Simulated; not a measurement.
The numbers below are computed, except where a source is named.
Problem. The mean radii <r> (bohr) of the occupied orbitals of an atom or ion are listed with their occupations. Code: a radial shooting solver on a logarithmic mesh with Libxc functionals. Model: Dirac Kohn-Sham, LDA (Slater exchange, Perdew-Wang correlation), spin-unpolarised, spherical densities, finite nucleus; Fermi nuclear charge, rms radius of each element as measured or else 0.836 A^(1/3) + 0.57 fm.

orbital  occ.      <r>
1s1/2       2  0.01241
2s1/2       2  0.05119
2p1/2       2  0.04101
2p3/2       4  0.05209
3s1/2       2   0.1337
3p1/2       2   0.1250
3p3/2       4   0.1448
3d3/2       4   0.1244
3d5/2       6   0.1301
4s1/2       2   0.2889
4p1/2       2   0.2859
4p3/2       4   0.3242
4d3/2       4   0.3184
4d5/2       6   0.3295
4f5/2       6   0.3132
4f7/2       8   0.3186
5s1/2       2   0.5901
5p1/2       2   0.6089
5p3/2       4   0.6907
5d3/2       4   0.7608
5d5/2       6   0.7897
6s1/2       2    1.319
6p1/2       2    1.476
6p3/2       2    1.749
5f5/2       6    1.223
5f7/2       6    1.277

Name the element and its charge. Open shells, if any, fill j = l - 1/2 first.

Solution. Z = 98, californium, charge +2: Cf2+ in [Hg] 5f12 6p4. The 1s radius gives Z: for a bare nucleus <r> = (2 gamma + 1)/(2Z) with gamma = sqrt(1 - (Z/c)^2), 0.01223 bohr for Z = 98, and screening makes it slightly larger (0.01241 here). The occupations add up to 96, and the charge is Z minus that.

Time and hardware: the calculation behind this needed 0.28 s on one thread of Arm Neoverse N1. The host was shared with other jobs.
